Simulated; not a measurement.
Values are calculated unless marked as measured or tabulated.
Species: the xenon ion Xe4+. Configuration: [Kr] 4d10 5s2 5p2. Level of theory: Dirac Kohn-Sham, PBEsol, spin-unpolarised, spherical densities, finite nucleus; open shells fill j = l - 1/2 first; Fermi nuclear charge, rms radius 4.7859 fm (a radial shooting solver on a logarithmic mesh with Libxc functionals).

Unscreened Slater integrals over Kohn-Sham orbitals (eV). Large and small components are both included. Empty in this configuration: 5p3/2.

integral          value
F0(5p1/2,5p1/2)  12.902
F0(5p1/2,5s1/2)  13.535
G1(5p1/2,5s1/2)  9.2905
F0(5p1/2,4d5/2)  15.884
G3(5p1/2,4d5/2)  1.5007
F0(5p1/2,4d3/2)  15.910
G1(5p1/2,4d3/2)  1.5532
F0(5p1/2,5p3/2)  12.691
G2(5p1/2,5p3/2)  6.9000
F0(5s1/2,5s1/2)  14.305
F0(5s1/2,4d5/2)  17.325
G2(5s1/2,4d5/2)  2.1910
F0(5s1/2,4d3/2)  17.358
G2(5s1/2,4d3/2)  2.1234
F0(5s1/2,5p3/2)  13.279
G1(5s1/2,5p3/2)  8.8895
F0(4d5/2,4d5/2)  28.045
F2(4d5/2,4d5/2)  14.236
F4(4d5/2,4d5/2)  9.4721
F0(4d5/2,4d3/2)  28.212
F2(4d5/2,4d3/2)  14.315
G2(4d5/2,4d3/2)  14.299
G4(4d5/2,4d3/2)  9.5155
F0(4d5/2,5p3/2)  15.443
F2(4d5/2,5p3/2)  4.5952
G1(4d5/2,5p3/2)  1.4182
G3(4d5/2,5p3/2)  1.3565
F0(4d3/2,4d3/2)  28.383
F2(4d3/2,4d3/2)  14.399
F0(4d3/2,5p3/2)  15.468
F2(4d3/2,5p3/2)  4.5454
G1(4d3/2,5p3/2)  1.3779
G3(4d3/2,5p3/2)  1.3251
F0(5p3/2,5p3/2)  12.494
F2(5p3/2,5p3/2)  6.8251

The run behind this needed 0.16 s on one thread (processor not recorded).
